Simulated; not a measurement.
Species: K II. Configuration: [Ne] 3s2 3p5.75 4p0.25 (fractional occupations, a model configuration).

All-electron calculation, Dirac Kohn-Sham, XLYP, spin-unpolarised, spherical densities, finite nucleus; open shells fill j = l - 1/2 first; Fermi nuclear charge, rms radius 3.4349 fm. Program: a radial shooting solver on a logarithmic mesh with Libxc functionals.

Energy parts (eV):
| part | energy |
|---|---|
| total | -16384.460 |
| kinetic | 16499.464 |
| electron-nucleus | -38850.988 |
| Hartree | 6879.887 |
| exchange-correlation | -912.822 |

Orbitals (lengths in bohr, moments of r in powers of bohr; r(max) is where P^2 peaks):
| orbital | occ. | eigenvalue (eV) | <r^2> | r(max) |
|---|---|---|---|---|
| 1s1/2 | 2 | -3533.307 | 0.008833 | 0.05300 |
| 2s1/2 | 2 | -362.1482 | 0.1782 | 0.3181 |
| 2p1/2 | 2 | -290.9690 | 0.1510 | 0.2611 |
| 2p3/2 | 4 | -288.0699 | 0.1531 | 0.2630 |
| 3s1/2 | 2 | -43.3731 | 1.833 | 1.072 |
| 3p1/2 | 2 | -26.9021 | 2.346 | 1.142 |
| 3p3/2 | 3.75 | -26.6242 | 2.374 | 1.148 |
| 3d3/2 | 0 | -5.2524 | 10.44 | 1.657 |
| 3d5/2 | 0 | -5.2439 | 10.48 | 1.662 |
| 4s1/2 | 0 | -7.4763 | 18.04 | 3.446 |
| 4p1/2 | 0.25 | -4.9494 | 28.72 | 4.247 |
| 4p3/2 | 0 | -4.9273 | 28.95 | 4.267 |

The highest occupied level is 4p1/2 at -4.949 eV. The configuration is held as typed, so some empty levels lie below it. Summed over all electrons, <r^2> = 25.73 bohr^2, which gives a Langevin (diamagnetic) susceptibility term of -20.4 x 10^-6 cm^3/mol. The electron density at the nucleus is 5196 e/bohr^3. The density falls to 0.001 e/bohr^3 at r = 3.42 bohr.

The run behind this needed 0.14 s of wall time on one thread (processor not recorded).
